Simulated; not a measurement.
Values are calculated unless marked as measured or tabulated.
Kinetic energies: the exact non-interacting value of the Kohn-Sham orbitals and orbital-free approximations, in hartree. Species: Ge2+ [Ar] 3d10 4s2; Lu3+ [Xe] 4f14; Cf5+ [Rn] 5f7; As4+ [Ar] 3d10 4s1; Fr4+ [Hg] 6p3. Level of theory: non-relativistic Kohn-Sham, exchange-only PBE, spin-polarised, spherical densities, point nucleus (a radial shooting solver on a logarithmic mesh with Libxc functionals). Every spin shell is full or empty, so the densities are truly spherical. Functionals are evaluated on that one density, not self-consistently.

| functional | Ge2+ | Lu3+ | Cf5+ | As4+ | Fr4+ |
|---|---|---|---|---|---|
| exact | 2074.34 | 13850.0 | 29810.3 | 2230.19 | 22470.9 |
| Thomas-Fermi | 1946.2 | 13177 | 28525 | 2094.0 | 21465 |
| von Weizsacker | 1002.1 | 5111.8 | 9859.2 | 1067.9 | 7734.9 |
| TF + vW | 2948.2 | 18288 | 38385 | 3162.0 | 29199 |
| TF + vW/9 | 2057.5 | 13745 | 29621 | 2212.7 | 22324 |
| TF + vW/5 | 2146.6 | 14199 | 30497 | 2307.6 | 23012 |
| revAPBEK | 2079.9 | 13869 | 29865 | 2236.5 | 22514 |
| Perdew 92 | 2057.7 | 13746 | 29623 | 2212.9 | 22326 |
| Pearson | 2049.3 | 13721 | 29582 | 2203.9 | 22292 |
| LKT | 2547.5 | 16151 | 34212 | 2734.6 | 25939 |
| PG1 | 2448.7 | 15645 | 33235 | 2629.5 | 25173 |
| DePristo-Kress | 2071.3 | 13815 | 29754 | 2227.3 | 22429 |
| Ernzerhof | 2065.2 | 13776 | 29677 | 2221.0 | 22369 |

Time and hardware: 5 timed runs behind this needed 0.23 to 0.47 s of wall time each (median 0.38 s), on one thread (processor not recorded).
